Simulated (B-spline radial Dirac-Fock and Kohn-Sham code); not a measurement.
**Ionisation of each subshell: C⁴⁺**

System: carbon as C⁴⁺, configuration 1s2, inside a Watson sphere of charge -4 and radius 2 Å (a model of the Madelung potential; inside it an electron's potential energy is raised by 28.8 eV); nuclear rms radius 2.4702 fm (A = 12).

These are calculated numbers from a radial atomic solver; the model is Dirac-Fock (average of configuration) total-energy differences with a finite nucleus, the Breit interaction including its frequency dependence, and self-energy and vacuum-polarisation corrections. Electron correlation is not included. Energies are counted from the vacuum level.

All terms are in eV, carry their sign (relaxation lowers the binding energy) and add up to the binding energy; ⟨r⟩ is the mean radius of the orbital in the initial state.

| subshell | −ε (Koopmans) | relaxation | Breit | self-energy | vacuum polarisation | binding energy | ⟨r⟩ (bohr) |
| --- | --- | --- | --- | --- | --- | --- | --- |
| 1s | 363.7 | -1.52 | -0.07 | -0.02 | 0.00 | 362.1 | 0.267 |
